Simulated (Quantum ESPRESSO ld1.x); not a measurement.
ld1.x (Quantum ESPRESSO 7.5) input

```
 &input
    zed=100.0,
    iswitch=1,
    rel=1,
    lsd=1,
    dft='PZ',
    config='[Hg] 5f11 6p5.75 7p0.25',
    verbosity='high',
    prefix='ld1',
    max_out_wfc=37,
    file_charge='ld1.rho',
 /
```

Command: `OMP_NUM_THREADS=1 ld1.x < ld1.in > ld1.out`

Standard output:

```
     Program LD1 v.7.5 starts

     --------------------------- All-electron run ----------------------------

     scalar relativistic calculation

     atomic number is100.00
     dft =PZ   lsd =1 sic =0 latt =0  beta=0.20 tr2=1.0E-14
     Exchange-correlation= PZ
                           (   1   1   0   0   0   0   0)
     mesh =2153 r(mesh) = 100.56757 a.u. xmin = -8.00 dx = 0.00800
     1 Ry =  13.60569312 eV, c = 137.03599908

     n l     nl                  e(Ry)          e(Ha)          e(eV)
     1 0     1S 1( 1.00)  -10504.601798994   -5252.300899497-142922.3884564
     2 0     2S 1( 1.00)   -2031.694183199   -1015.847091599 -27642.6075764
     2 1     2P 1( 3.00)   -1629.604898058    -814.802449029 -22171.9041547
     3 0     3S 1( 1.00)    -527.908248773    -263.954124387  -7182.5576299
     3 1     3P 1( 3.00)    -418.569918630    -209.284959315  -5694.9338634
     4 0     4S 1( 1.00)    -142.428827347     -71.214413673  -1937.8429168
     4 1     4P 1( 3.00)    -106.893142847     -53.446571423  -1454.3552985
     3 2     3D 1( 5.00)    -336.571249998    -168.285624999  -4579.2851415
     5 0     5S 1( 1.00)     -34.615096520     -17.307548260   -470.9623807
     5 1     5P 1( 3.00)     -23.194736254     -11.597368127   -315.5804635
     4 2     4D 1( 5.00)     -75.680653326     -37.840326663  -1029.6877445
     6 0     6S 1( 1.00)      -6.779980027      -3.389990014    -92.2463276
     5 2     5D 1( 5.00)     -12.490227847      -6.245113923   -169.9382071
     4 3     4F 1( 7.00)     -44.092938233     -22.046469116   -599.9149865
     5 3     5F 1( 7.00)      -2.754924475      -1.377462237    -37.4826570
     6 1     6P 1( 3.00)      -4.068376619      -2.034188309    -55.3530838
     7 1     7P 1( 0.25)      -1.341652118      -0.670826059    -18.2541070
     1 0     1S 2( 1.00)  -10504.600720747   -5252.300360373-142922.3737861
     2 0     2S 2( 1.00)   -2031.691458181   -1015.845729090 -27642.5705006
     2 1     2P 2( 3.00)   -1629.601974206    -814.800987103 -22171.8643737
     3 0     3S 2( 1.00)    -527.876073784    -263.938036892  -7182.1198669
     3 1     3P 2( 3.00)    -418.535990288    -209.267995144  -5694.4722448
     4 0     4S 2( 1.00)    -142.404583888     -71.202291944  -1937.5130677
     4 1     4P 2( 3.00)    -106.870536254     -53.435268127  -1454.0477202
     3 2     3D 2( 5.00)    -336.543336755    -168.271668377  -4578.9053625
     5 0     5S 2( 1.00)     -34.518301684     -17.259150842   -469.6454198
     5 1     5P 2( 3.00)     -23.076813196     -11.538406598   -313.9760386
     4 2     4D 2( 5.00)     -75.655770606     -37.827885303  -1029.3491979
     6 0     6S 2( 1.00)      -6.661809324      -3.330904662    -90.6385333
     5 2     5D 2( 5.00)     -12.357792738      -6.178896369   -168.1363357
     4 3     4F 2( 7.00)     -44.058947404     -22.029473702   -599.4525177
     5 3     5F 2( 4.00)      -2.626027814      -1.313013907    -35.7289286
     6 1     6P 2( 2.75)      -3.979770681      -1.989885341    -54.1475386
     7 1     7P 2( 0.00)      -1.303212386      -0.651606193    -17.7311078

     final scf error:  2.2E-15 reached in  34 iterations

     Etot =  -69429.714921 Ry,  -34714.857460 Ha, -944639.394828 eV
     Total magnetization:    3.50 Bohr mag.

     Ekin =   85301.319437 Ry,   42650.659719 Ha, 1160583.575249 eV
     Encl = -178962.679620 Ry,  -89481.339810 Ha,-2434911.299380 eV
     Eh   =   25298.317338 Ry,   12649.158669 Ha,  344201.142236 eV
     Exc  =   -1066.672076 Ry,    -533.336038 Ha,  -14512.812933 eV

     normalization and overlap integrals

     s(1S/1S) =  1.000000  <r> =   0.0120  <r2> =    0.0002  r(max) =   0.0069
     s(1S/2S) = -0.067246
     s(1S/3S) = -0.029144
     s(1S/4S) = -0.014980
     s(1S/5S) = -0.007820
     s(1S/6S) = -0.003534
     s(2S/2S) =  1.000000  <r> =   0.0502  <r2> =    0.0030  r(max) =   0.0422
     s(2S/3S) = -0.019562
     s(2S/4S) = -0.009546
     s(2S/5S) = -0.004920
     s(2S/6S) = -0.002216
     s(2P/2P) =  1.000000  <r> =   0.0481  <r2> =    0.0028  r(max) =   0.0371
     s(2P/3P) = -0.014278
     s(2P/4P) = -0.006668
     s(2P/5P) = -0.003302
     s(2P/6P) = -0.001313
     s(2P/7P) = -0.000540
     s(3S/3S) =  1.000000  <r> =   0.1300  <r2> =    0.0194  r(max) =   0.1204
     s(3S/4S) = -0.007160
     s(3S/5S) = -0.003534
     s(3S/6S) = -0.001577
     s(3P/3P) =  1.000000  <r> =   0.1364  <r2> =    0.0216  r(max) =   0.1253
     s(3P/4P) = -0.005748
     s(3P/5P) = -0.002725
     s(3P/6P) = -0.001074
     s(3P/7P) = -0.000442
     s(4S/4S) =  1.000000  <r> =   0.2792  <r2> =    0.0879  r(max) =   0.2658
     s(4S/5S) = -0.002638
     s(4S/6S) = -0.001142
     s(4P/4P) =  1.000000  <r> =   0.3050  <r2> =    0.1056  r(max) =   0.2902
     s(4P/5P) = -0.002089
     s(4P/6P) = -0.000802
     s(4P/7P) = -0.000328
     s(3D/3D) =  1.000000  <r> =   0.1247  <r2> =    0.0182  r(max) =   0.1026
     s(3D/4D) = -0.004220
     s(3D/5D) = -0.001791
     s(5S/5S) =  1.000000  <r> =   0.5657  <r2> =    0.3578  r(max) =   0.5416
     s(5S/6S) = -0.000793
     s(5P/5P) =  1.000000  <r> =   0.6430  <r2> =    0.4640  r(max) =   0.6058
     s(5P/6P) = -0.000547
     s(5P/7P) = -0.000221
     s(4D/4D) =  1.000000  <r> =   0.3151  <r2> =    0.1141  r(max) =   0.2925
     s(4D/5D) = -0.001547
     s(6S/6S) =  1.000000  <r> =   1.2319  <r2> =    1.6939  r(max) =   1.1307
     s(5D/5D) =  1.000000  <r> =   0.7421  <r2> =    0.6253  r(max) =   0.6776
     s(4F/4F) =  1.000000  <r> =   0.3048  <r2> =    0.1078  r(max) =   0.2493
     s(4F/5F) = -0.000843
     s(5F/5F) =  1.000000  <r> =   1.0532  <r2> =    1.3366  r(max) =   0.8211
     s(6P/6P) =  1.000000  <r> =   1.5386  <r2> =    2.6557  r(max) =   1.3700
     s(6P/7P) = -0.000111
     s(7P/7P) =  1.000000  <r> =   3.6638  <r2> =   14.9036  r(max) =   3.3832
     s(1S/1S) =  1.000000  <r> =   0.0120  <r2> =    0.0002  r(max) =   0.0069
     s(1S/2S) = -0.067246
     s(1S/3S) = -0.029145
     s(1S/4S) = -0.014979
     s(1S/5S) = -0.007830
     s(1S/6S) = -0.003517
     s(2S/2S) =  1.000000  <r> =   0.0502  <r2> =    0.0030  r(max) =   0.0422
     s(2S/3S) = -0.019562
     s(2S/4S) = -0.009545
     s(2S/5S) = -0.004926
     s(2S/6S) = -0.002205
     s(2P/2P) =  1.000000  <r> =   0.0481  <r2> =    0.0028  r(max) =   0.0371
     s(2P/3P) = -0.014278
     s(2P/4P) = -0.006668
     s(2P/5P) = -0.003307
     s(2P/6P) = -0.001299
     s(2P/7P) = -0.000539
     s(3S/3S) =  1.000000  <r> =   0.1300  <r2> =    0.0194  r(max) =   0.1204
     s(3S/4S) = -0.007159
     s(3S/5S) = -0.003538
     s(3S/6S) = -0.001569
     s(3P/3P) =  1.000000  <r> =   0.1364  <r2> =    0.0216  r(max) =   0.1253
     s(3P/4P) = -0.005748
     s(3P/5P) = -0.002729
     s(3P/6P) = -0.001063
     s(3P/7P) = -0.000440
     s(4S/4S) =  1.000000  <r> =   0.2792  <r2> =    0.0879  r(max) =   0.2658
     s(4S/5S) = -0.002641
     s(4S/6S) = -0.001137
     s(4P/4P) =  1.000000  <r> =   0.3050  <r2> =    0.1055  r(max) =   0.2902
     s(4P/5P) = -0.002092
     s(4P/6P) = -0.000793
     s(4P/7P) = -0.000327
     s(3D/3D) =  1.000000  <r> =   0.1247  <r2> =    0.0182  r(max) =   0.1026
     s(3D/4D) = -0.004220
     s(3D/5D) = -0.001794
     s(5S/5S) =  1.000000  <r> =   0.5652  <r2> =    0.3572  r(max) =   0.5416
     s(5S/6S) = -0.000790
     s(5P/5P) =  1.000000  <r> =   0.6424  <r2> =    0.4632  r(max) =   0.6058
     s(5P/6P) = -0.000542
     s(5P/7P) = -0.000221
     s(4D/4D) =  1.000000  <r> =   0.3150  <r2> =    0.1140  r(max) =   0.2925
     s(4D/5D) = -0.001549
     s(6S/6S) =  1.000000  <r> =   1.2362  <r2> =    1.7063  r(max) =   1.1307
     s(5D/5D) =  1.000000  <r> =   0.7416  <r2> =    0.6245  r(max) =   0.6776
     s(4F/4F) =  1.000000  <r> =   0.3047  <r2> =    0.1078  r(max) =   0.2493
     s(4F/5F) = -0.000839
     s(5F/5F) =  1.000000  <r> =   1.0619  <r2> =    1.3638  r(max) =   0.8211
     s(6P/6P) =  1.000000  <r> =   1.5488  <r2> =    2.6917  r(max) =   1.3810
     s(6P/7P) = -0.000110
     s(7P/7P) =  1.000000  <r> =   3.6912  <r2> =   15.1504  r(max) =   3.4104

     ------------------------ End of All-electron run ------------------------
```

Run on one thread of a shared host, so times are rough (Intel(R) Xeon(R) Processor @ 2.60GHz): 1.1 s of CPU time, 1.2 s wall, 34 iterations on 2153 mesh points.
